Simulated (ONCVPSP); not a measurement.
**francium (Fr): one change to an ONCV potential, before and after**

* Element: francium
* Generator: ONCVPSP 4.0.1
* Type: optimised norm-conserving Vanderbilt (ONCV)
* Functional: PBEsol
* Relativity: scalar-relativistic
* Frozen core: [Xe] 4f14 5d10 6s2
* Valence charge: 7
* Reference configuration: 6p6 6d0.5 7s0.5
* Partial waves: 7s: rc 3.95 bohr, ncon 5, nbas 9, qcut 1.3 1/bohr, 2 projectors, debl 3.6 Ha; 6p: rc 3.65 bohr, ncon 4, nbas 7, qcut 4 1/bohr, local; 6d: rc 4.00 bohr, ncon 4, nbas 7, qcut 2.3 1/bohr, 2 projectors, debl 2.9 Ha
* Local potential: the p channel
* Core correction: none

Change: all radii scaled by about 1.17 (s 4.62, p 4.28, d 4.68 bohr).

Cutoffs: the cutoffs (Ha) at which the residual kinetic energy of the hardest occupied pseudo-wave falls to 1 and 0.1 mHa per electron; they do not see the model core or the augmentation charge, which bear on the density cutoff. Errors are all-electron minus pseudo energies relative to the spin-unpolarised reference configuration.

Question: How do hardness, ghosts and transferability respond?

Answer: The potential gets harder (3.4 Ha and 4.4 Ha → 3.4 Ha and 6.5 Ha); of the 3 tests that both files solve, the error grows in 1 and shrinks in 0 by more than 15 % and 0.3 meV (median size 1.7 → 1.8 meV); neither file shows a bound ghost.

| quantity | base | changed |
| --- | --- | --- |
| cutoff, loose | 3.4 Ha | 3.4 Ha |
| cutoff, tight | 4.4 Ha | 6.5 Ha |
| loose cutoff by channel | s 1.0 Ha, p 3.4 Ha, d 2.1 Ha | s 1.0 Ha, p 3.4 Ha, d 1.9 Ha |
| bound ghosts | none | none |
| GHOST(+) flags under 300 eV | d at 73.8 eV | d at 70.8 eV, s at 114.1 eV |
| tests with a reliable result | 3 of 4 | 3 of 4 |
| error for 6p6 6d0 7s1, meV [ΔE -0.97 eV] | +1.1 | +1.1 |
| error for 6p6 6d0 7s0, meV [ΔE 3.00 eV] | +5.4 | +6.4 |
| error for 6p6 6d0 7s0.5, meV [ΔE 0.55 eV] | +1.7 | +1.8 |

Base: The cutoffs count occupied waves only; projector 2 of the d channel, the hardest unoccupied one, needs 18 Ha at the loose tolerance. Changed file: The cutoffs count occupied waves only; projector 2 of the s channel, the hardest unoccupied one, needs 15 Ha at the loose tolerance.

Cost: of two timed runs behind this, the shorter took 3.9 s of wall time and the longer 4.3 s, on one thread (processor not recorded).
